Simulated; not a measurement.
Results of a calculation; reference values are marked as such.
Trend from F to At: ionisation energy by Delta-SCF between NIST ground configurations, and size. Level of theory: scalar-relativistic Kohn-Sham, SCAN, spin-unpolarised, spherical densities, finite nucleus; meta-GGA in the generalised Kohn-Sham scheme; Fermi nuclear charge, rms radius of each element as measured or else 0.836 A^(1/3) + 0.57 fm (a radial shooting solver on a logarithmic mesh with Libxc functionals).

species,configuration,IE (eV),NIST (eV),kind,outermost,<r> outermost (bohr)
F,[He] 2s2 2p5,19.861,17.423,exp.,2p,1.10
Cl,[Ne] 3s2 3p5,14.204,12.968,exp.,3p,1.84
Br,[Ar] 3d10 4s2 4p5,12.881,11.814,exp.,4p,2.09
I,[Kr] 4d10 5s2 5p5,11.427,10.451,exp.,5p,2.46
At,[Hg] 6p5,10.749,9.318,exp.,6p,2.61

Reference values: NIST Atomic Spectra Database (exp. = measured, semi-emp. = semi-empirical, theory = theoretical value adopted there). Spin polarisation and multiplet splitting are left out, so open shells lie too high by an amount that depends on their filling. Spin-orbit splitting is averaged out at the scalar-relativistic level.

Beside tabulated values, note that spin-unpolarised runs miss the spin-polarisation part of the exchange energy of open shells, and scalar-relativistic runs lack spin-orbit coupling.

Run times: 10 timed runs behind this needed 0.08 to 0.21 s of wall time each (median 0.14 s), on one thread (processor not recorded).
